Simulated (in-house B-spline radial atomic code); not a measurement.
Inner levels of francium as electrons are removed. A shift is the extra binding of the orbital against the neutral atom ([Rn] 7s1). Computed with a radial B-spline atomic code at the basis-set limit: non-relativistic Hartree-Fock, average of the configuration, point nuclei.

This level leaves out relativity, spin-orbit splitting included, which matters for heavy ions.

```csv
ion,configuration,shift of 2p (eV),shift of 4p (eV),shift of 3s (eV),radius of 2p (bohr),radius of 4p (bohr),radius of 3s (bohr),Σ<r²> (bohr²),change of density at nucleus (bohr⁻³)
Fr32+,[Kr] 4d10 4f9,1057.99,955.36,1035.39,0.061577,0.3788,0.18156,4.7482,-387.48
Fr33+,[Kr] 4d10 4f8,1129.94,1014.28,1106.86,0.061579,0.37677,0.18147,4.5428,-344.53
Fr34+,[Kr] 4d10 4f7,1203.38,1074.01,1179.66,0.061582,0.37474,0.18136,4.3454,-299.92
Fr35+,[Kr] 4d10 4f6,1278.29,1134.54,1253.77,0.061585,0.37271,0.18126,4.1556,-253.65
Fr36+,[Kr] 4d10 4f5,1354.69,1195.86,1329.18,0.061588,0.37069,0.18114,3.9729,-205.76
Fr37+,[Kr] 4d10 4f4,1432.54,1257.97,1405.87,0.06159,0.36866,0.18102,3.7969,-156.23
Fr38+,[Kr] 4d10 4f3,1511.87,1320.85,1483.83,0.061593,0.36664,0.18089,3.6274,-105.07
Fr39+,[Kr] 4d10 4f2,1592.65,1384.51,1563.05,0.061596,0.36462,0.18076,3.4638,-52.245
Fr40+,[Kr] 4d10 4f1,1674.88,1448.92,1643.51,0.061599,0.3626,0.18062,3.306,2.192
```

Cost: 10 timed runs behind this needed 0.05 to 0.11 s of wall time each (median 0.08 s), on one thread (processor not recorded).
